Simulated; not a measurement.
`CSB(C)C` + `[OH][Ge][SH]` → `C[O][Ge][SH]` + `CB(C)S`  (substitution at a C–S bond)

Isolated molecules relaxed with PBE0-D4/def2-TZVP; ΔE leaves out vibrations. CCSD(T)/CBS is the MP2 limit (def2-TZVPP, def2-QZVPP) plus CCSD(T) − MP2 in def2-TZVPP, frozen cores. Functionals use def2-TZVPP. For Ge outer-core shells are correlated without core-valence functions, which leaves a few kJ/mol of doubt a bond. Scalar relativity is left out up to krypton. Each species was taken in one conformer, which may not be the lowest.

| level | ΔE (kJ/mol) | difference from CCSD(T)/CBS |
| --- | --- | --- |
| BHLYP-D4 | 44.8 | -7.4 |
| CAM-B3LYP-D4 | 43.9 | -8.3 |
| ωB97X-V | 48.2 | -4.0 |
| PBE | 49.0 | -3.2 |
| r2SCAN0 | 51.8 | -0.4 |
| BHLYP | 44.9 | -7.3 |
| LC-ωPBE | 51.9 | -0.3 |
| CCSD/def2-SVP | 27.6 | -24.6 |
| SCS-MP2/def2-TZVPP | 49.8 | -2.4 |
| MP2/CBS(def2) | 58.8 | 6.6 |
| CCSD(T)/CBS | 52.2 | 0 |

Largest T1 diagnostic among the species: 0.015.

In def2-TZVPP, CCSD(T) changes the Hartree–Fock value by +5.7 kJ/mol (the triples alone add +0.5 kJ/mol) and MP2 changes it by +12.3 kJ/mol. At CCSD(T), def2-SVP lies −24.8 kJ/mol from the extrapolated value and def2-TZVPP −4.4 kJ/mol. Leaving LDA and LC-ωPBE aside and taking each functional with its dispersion term where it has one, the values, not all of them listed here, spread over 10.6 kJ/mol, from BLYP-D4 to PBE-QIDH.

CCSD(T)/CBS has its own doubt, a few kJ/mol and more with outer-core shells, so smaller differences from it don't rank the levels.

Wall times of runs on species here (5 to 14 atoms): BLYP-D4/def2-TZVPP single point (4 runs), 1.6 to 3 s each; CAM-B3LYP-D4/def2-TZVPP single point (4 runs), 2.5 to 4.5 s each; MP2/def2-QZVPP single point (4 runs), 10 to 43 s each; PBE0-D4/def2-TZVP vibrational analysis (4 runs), 52 s to 5.2 min each. They ran on 2 to 4 threads of Arm Neoverse V1 (where recorded). Some hosts were shared with other jobs. The program was a development build.
